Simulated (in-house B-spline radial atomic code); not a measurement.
Inner levels of hassium as electrons are removed. A shift is the extra binding of the orbital against the neutral atom ([Rn] 5f14 6d6 7s2). The density at the nucleus is averaged over the nuclear charge. Computed with a radial B-spline atomic code at the basis-set limit: Dirac-Hartree-Fock, average of the configuration, finite nuclei.

```csv
ion,configuration,shift of 2p1/2 (eV),shift of 3p3/2 (eV),shift of 3d5/2 (eV),radius of 2p1/2 (bohr),radius of 3p3/2 (bohr),radius of 3d5/2 (bohr),Σ<r²> (bohr²),change of density at nucleus (bohr⁻³)
Hs,[Rn] 5f14 6d6 7s2,0,0,0,0.033925,0.12818,0.11587,83.604,-
Hs+,[Rn] 5f14 6d5 7s2,10.177,10.17,10.17,0.033925,0.12818,0.11587,72.239,371.9
Hs2+,[Rn] 5f14 6d5 7s1,?,?,?,?,?,?,?,?
Hs3+,[Rn] 5f14 6d4 7s1,?,?,?,?,?,?,?,?
Hs4+,[Rn] 5f14 6d4,43.358,43.24,43.245,0.033924,0.12818,0.11587,47.838,-1509.4
Hs5+,[Rn] 5f14 6d3,58.01,57.799,57.808,0.033924,0.12818,0.11587,43.292,-1343.4
Hs6+,[Rn] 5f14 6d2,73.589,73.255,73.27,0.033924,0.12818,0.11587,39.31,-1143.5
Hs7+,[Rn] 5f14 6d1,90.024,89.533,89.556,0.033924,0.12818,0.11587,35.753,-911.2
Hs8+,[Rn] 5f14,107.26,106.58,106.61,0.033924,0.12818,0.11587,32.531,-646.8
Hs9+,[Rn] 5f13,134.57,134.51,134.51,0.033925,0.12818,0.11587,30.949,136.5
Hs10+,[Rn] 5f12,163.03,163.61,163.57,0.033925,0.12817,0.11587,29.488,965.9
Hs11+,[Rn] 5f11,192.59,193.82,193.76,0.033925,0.12817,0.11586,28.129,1840.1
Hs12+,[Rn] 5f10,?,?,?,?,?,?,?,?
Hs13+,[Rn] 5f9,254.89,257.48,257.36,0.033926,0.12817,0.11586,25.669,3718.6
Hs14+,[Rn] 5f8,287.58,290.87,290.72,0.033926,0.12816,0.11586,24.547,4721.6
Hs15+,[Rn] 5f7,321.28,325.27,325.1,0.033927,0.12816,0.11585,23.488,5766.4
Hs16+,[Rn] 5f6,355.96,360.66,360.48,0.033927,0.12816,0.11585,22.484,6852.7
Hs17+,[Rn] 5f5,391.61,397.03,396.83,0.033928,0.12815,0.11584,21.53,7980.1
```

Problem. Fill in the row of Hs2+.

Solution. shift of 2p1/2 (eV): 19.521; shift of 3p3/2 (eV): 19.498; shift of 3d5/2 (eV): 19.498; radius of 2p1/2 (bohr): 0.033925; radius of 3p3/2 (bohr): 0.12818; radius of 3d5/2 (bohr): 0.11587; Σ<r²> (bohr²): 61.836; change of density at nucleus (bohr⁻³): -522.9.

Problem. Fill in the row of Hs3+.

Solution. shift of 2p1/2 (eV): 32.248; shift of 3p3/2 (eV): 32.179; shift of 3d5/2 (eV): 32.181; radius of 2p1/2 (bohr): 0.033925; radius of 3p3/2 (bohr): 0.12818; radius of 3d5/2 (bohr): 0.11587; Σ<r²> (bohr²): 55.323; change of density at nucleus (bohr⁻³): -256.8.

Problem. Fill in the row of Hs12+.

Solution. shift of 2p1/2 (eV): 223.21; shift of 3p3/2 (eV): 225.12; shift of 3d5/2 (eV): 225.03; radius of 2p1/2 (bohr): 0.033926; radius of 3p3/2 (bohr): 0.12817; radius of 3d5/2 (bohr): 0.11586; Σ<r²> (bohr²): 26.86; change of density at nucleus (bohr⁻³): 2757.8.

Cost: 18 timed runs behind this needed 0.91 to 2.5 s of wall time each (median 1.9 s), on one thread (processor not recorded).
